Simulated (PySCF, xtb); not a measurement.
1-fluoro-1-methoxycyclopropane (C₄H₇FO), SMILES COC1(F)CC1.

GFN2-xTB run with xtb at its own geometry gives an orbital gap of 9.20 eV and a dipole moment of 2.21 D.

Geometry optimised at B3LYP-D3(BJ)/def2-SVP. Other conformers were not sampled.

What does PySCF with r2SCAN/def2-TZVP give? (An estimate is asked for; the answer gives what the named calculation found.)

gap 7.91 eV (levels -6.51 and 1.39 eV), dipole 1.61 D.
